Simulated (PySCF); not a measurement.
This PySCF input asks for the NMR shieldings of `InChI=1S/C2H10GeO2Si2/c3-4-7-2-1-6-5-7/h7H,1-2,6H2,3H3/t7-/m1/s1`; the geometry comes from PBE0-D3(BJ)/def2-SVP.

```python
import basis_set_exchange as bse
import numpy as np
from pyscf import gto, dft
from pyscf.prop import nmr

atoms = """
Ge   -2.891264   -1.028773    0.649889
O    -1.756696   -0.697931   -0.688015
Si   -0.113083   -0.683203   -0.781810
C     0.602738    1.045140   -1.043990
C     1.896318    1.151258   -0.204874
Si    1.621632    0.085671    1.337460
O     0.546477   -1.050379    0.720590
H    -4.284992   -0.753260    0.068146
H    -2.740166   -2.497385    1.078579
H    -2.574366   -0.074694    1.815199
H     0.313464   -1.697407   -1.784535
H     0.768336    1.298532   -2.103389
H    -0.158583    1.753096   -0.670927
H     2.172214    2.194791    0.016443
H     2.746319    0.716120   -0.759005
H     2.854171   -0.583019    1.845024
H     0.980421    0.835187    2.461324
"""
names = dict.fromkeys(["Ge", "O", "Si", "C", "H"], "pcSseg-1")
basis = {el: gto.basis.parse(bse.get_basis(n, elements=[el], fmt="nwchem")) for el, n in names.items()}
mol = gto.M(atom=atoms, basis=basis, charge=0, verbose=0)
mf = dft.RKS(mol, xc="PBE0")
mf.grids.level = 2
mf.grids.alignment = dft.numint.BLKSIZE   # the property module wants whole blocks of grid points
mf.conv_tol = 1e-9
mf.kernel()

calc = nmr.RKS(mf)   # GIAO
C = mf.mo_coeff
Co = C[:, mf.mo_occ > 0]
resp = mf.gen_response(singlet=True, hermi=2)
def vind(x):   # induced exchange potential for any number of trial vectors
    d = np.einsum("pi,xij,qj->xpq", C, 2 * x.reshape(-1, C.shape[1], Co.shape[1]), Co, optimize=True)
    return np.einsum("xpq,pi,qj->xij", resp(d - d.transpose(0, 2, 1)), C, Co, optimize=True).ravel()
mo1, _ = nmr.rhf.solve_mo1(calc, with_cphf=vind)
sigma = calc.kernel(mo1)
for i, s in enumerate(sigma):   # ppm
    print("%2d %-2s %9.2f" % (i, mol.atom_pure_symbol(i), np.trace(s) / 3))
```

Task: What does it print?

Result: 
```
 0 Ge   1418.66
 1 O     301.35
 2 Si    351.28
 3 C     172.88
 4 C     176.14
 5 Si    355.27
 6 O     260.11
 7 H      26.20
 8 H      25.97
 9 H      26.00
10 H      26.15
11 H      30.22
12 H      30.81
13 H      30.30
14 H      30.34
15 H      26.25
16 H      26.28
```

These numbers come from an equivalent density-fitted implementation of the same equations, which agrees with the script to about 0.01 ppm for H and up to a few tenths of a ppm for heavy atoms, so last digits may differ.

Task: Turn these shieldings into chemical shifts. Shifts are taken against calculated references (same method and geometry level): $^{73}$Ge (σ = 1330.28 ppm) vs GeMe4; $^{17}$O (σ = 334.56 ppm) against H2O; $^{29}$Si (σ = 351.99 ppm), $^{13}$C (σ = 184.41 ppm), $^{1}$H (σ = 31.27 ppm) against TMS.

Result: Averaging equivalent atoms: Ge 0: -88; O 6: 74.4; O 1: 33.2; Si 2: 0.7; Si 5: -3.3; C 3: 11.5; C 4: 8.3; H 7/8/9: 5.21; H 10: 5.12; H 15: 5.02; H 16: 4.99; H 11: 1.04; H 13: 0.97; H 14: 0.93; H 12: 0.46 ppm. Experimental scales use liquid or dissolved standards, which lie at an offset from isolated H2O (liquid H2O: subtract about 36 ppm).

Relativistic effects, spin–orbit coupling among them, are left out; they matter for Ge and for the light atoms bonded to it.

Size and cost of the density-fitted run: 207 basis functions, 37 s wall time on 1 thread of an Arm Neoverse V1, shared host; peak memory 1.1 GiB.
